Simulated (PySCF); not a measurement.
**Structure from NMR data**

Molecular formula: C₇H₁₀Cl₂Si. Simulated spectra:

1H NMR (400 MHz, computed): δ 7.16 (s, 1H), 5.75 (d, 1H), 5.16 (sept, 1H), 3.38 (d, 1H), 0.21 (d, 6H).

13C{1H} NMR (computed): δ 168.7 (C), 121.4 (CH), 100.0 (CH), 86.0 (CH), 81.9 (C), -1.3 (CH3, 2C).

All values are calculated (PySCF 2.14.0 with density-fitted response routines): GFN2-xTB structure, shieldings: GIAO PBE0/pcSseg-1. Non-relativistic, fast rotation and ring inversion assumed for equivalent nuclei, no solvent model, a single conformation.

Shifts are taken against calculated references (same method and geometry level): TMS for 1H (31.72 ppm), 13C (186.93 ppm).

Question: Choose the structure that fits.
A. C=C(C)[Si@H](Cl)C1=C(Cl)CC1
B. C#C/C=C(\C(Cl)Cl)[SiH](C)C
C. CC#C/C([SiH3])=C(\C)C(Cl)Cl

Answer: B. 

- The formula gives 3 degrees of unsaturation (no ring in the answer).
- 6 carbon signals for 7 carbons: some carbons are equivalent by symmetry or fast rotation.
- Carbon types of the structure: 2 × C, 3 × CH, 2 × CH3, leaving 1 H on heteroatoms.
- δC 168.7: fully substituted alkene carbon.
- δC 121.4: alkene CH; as expected for a trigonal carbon in a double bond.
- δC 100.0: terminal alkyne carbon; sp carbons lie upfield of alkene carbons because the cylindrical π system leaves one tensor component strongly shielded.
- δC 86.0: allylic sp3 CH bonded to 2 Cl; 2 electronegative neighbours deshield it.
- δC 81.9: alkyne carbon; the triple bond shields along its axis, which puts it between sp3 and sp2 carbons.

The others: CC#C/C([SiH3])=C(\C)C(Cl)Cl would give 7 carbon signals, not 6; C=C(C)[Si@H](Cl)C1=C(Cl)CC1 would give 7 carbon signals, not 6.

Carbons that carry Cl, above all several Cl atoms, come out too deshielded, partly because spin–orbit coupling is missing. Shifts are as computed. Against solution values, carbons near 30 ppm lie about +3 ppm off and those near 130 ppm about +5 ppm; carbons on Cl a further +6 ppm. Of 1309 compounds with measured shifts, 239 miss one by over three times the rms of a fit or turn the order of signals round; such compounds aren't used in these exercises. Multiplicities follow the n + 1 count of equivalent neighbours, as no J values were calculated; m marks all less simple cases, F and P coupling included.

Cost: 3 timed runs behind this (PBE0/pcSseg-1 NMR shielding; inputs of 20 atoms) took 2.2 to 4.2 min of wall time each, on one thread of Arm Neoverse N1 or Intel Xeon at 2.5 GHz. The hosts were shared with other jobs.
